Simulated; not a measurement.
Values are calculated unless marked as measured or tabulated.
Am XC, configuration [He] 2s2 2p2.

Level of theory: Dirac Kohn-Sham, BLYP, spin-unpolarised, spherical densities, finite nucleus; open shells fill j = l - 1/2 first; Fermi nuclear charge, rms radius 5.9048 fm (a radial shooting solver on a logarithmic mesh with Libxc functionals).

Energy parts (eV):
part                       energy
total                  -422009.95
kinetic                 591394.04
electron-nucleus      -1024111.62
Hartree                  14414.99
exchange-correlation     -3707.36

Orbitals (lengths in bohr, moments of r in powers of bohr; r(90%) holds 90 % of the orbital's charge):
orbital  occ.  eigenvalue (eV)       <r^4>  <1/r>  r(90%)
1s1/2       2        -136727.8   1.632e-07  130.0  0.0241
2s1/2       2        -34012.66  0.00001939  34.14  0.0828
2p1/2       2        -33568.33  0.00001064  34.05  0.0710
2p3/2       0        -28742.40  0.00002053  24.45  0.0839
3s1/2       0        -14326.65   0.0005234  13.57   0.188
3p1/2       0        -14168.62   0.0004097  13.58   0.177
3p3/2       0        -12800.23   0.0006381  10.75   0.198

The highest occupied level is 2p1/2 at -33568 eV. For comparison, the ionisation energy in NIST's Atomic Spectra Database is 33700 eV (theoretical). In exact Kohn-Sham theory the highest level is minus the ionisation energy; the functional's error, spin-orbit coupling or QED terms that a run lacks, the filling of open shells and the uncertainty of a tabulated value can all part the two. Summed over all electrons, <r^2> = 0.01155 bohr^2, which gives a Langevin (diamagnetic) susceptibility term of -0.00915 x 10^-6 cm^3/mol.

Beside tabulated values, note that spin-unpolarised runs miss the spin-polarisation part of the exchange energy of open shells.

Run time: the run behind this took 0.04 s on one thread (processor not recorded).
